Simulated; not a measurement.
Values are calculated unless marked as measured or tabulated.
Species: Rf9+. Configuration: [Xe] 4f14 5d10 5f9 6s1 6p6 7p1 (not the ground configuration). Level of theory: Dirac Kohn-Sham, revPBE, spin-unpolarised, spherical densities, finite nucleus; open shells fill j = l - 1/2 first; Fermi nuclear charge, rms radius 5.95 fm (estimated from 0.836 A^(1/3) + 0.57 fm) (a radial shooting solver on a logarithmic mesh with Libxc functionals).

Normalised radial functions P(r) = r R(r) (large component), r in bohr:

```
   r/bohr * 6s1/2, o 5f5/2, + 5f7/2 (the largest magnitude, 1.23, reaches the edge; | marks zero, & curves that meet)
0.0004813                             & *
0.0006522                             & *
0.0008839                             & *
 0.001188                             &  *
 0.001611                             &  *
 0.002183                             &   *
 0.002958                             &   *
 0.004009                             &   *
  0.00539                             &   *
 0.007306                             &  *
 0.009901                             &*
  0.01342                            *&
  0.01819                          *  &
  0.02465                        *    &
  0.03314                        *    &
  0.04491                           * |&
  0.06086                             |  &
  0.08249                             |    +o *
   0.1118                             |    *   +o
   0.1503                         *   |            +o
   0.2037                  *          |              &
   0.2761                          *  |        &
   0.3741                        o+   |            *
   0.5071         o+                  |           *
   0.6817  &                 *        |
   0.9239   * +o                      |
    1.252       *       &             |
    1.697                    *  +o    |
      2.3                           *&|
    3.092                             &
    4.191                             &
     5.68                             &
```

6s1/2: eigenvalue -219.20 eV, 5 radial nodes at r = 0.0121, 0.0516, 0.133, 0.290, 0.609 bohr, <r> = 1.06 bohr, 90 % of the charge inside 1.48 bohr. 5f5/2: eigenvalue -171.33 eV, 1 radial node at r = 0.339 bohr, <r> = 0.819 bohr, 90 % of the charge inside 1.23 bohr. 5f7/2: eigenvalue -167.57 eV, 1 radial node at r = 0.345 bohr, <r> = 0.834 bohr, 90 % of the charge inside 1.25 bohr.

The calculation behind this needed 0.25 s of wall time on one thread (processor not recorded).
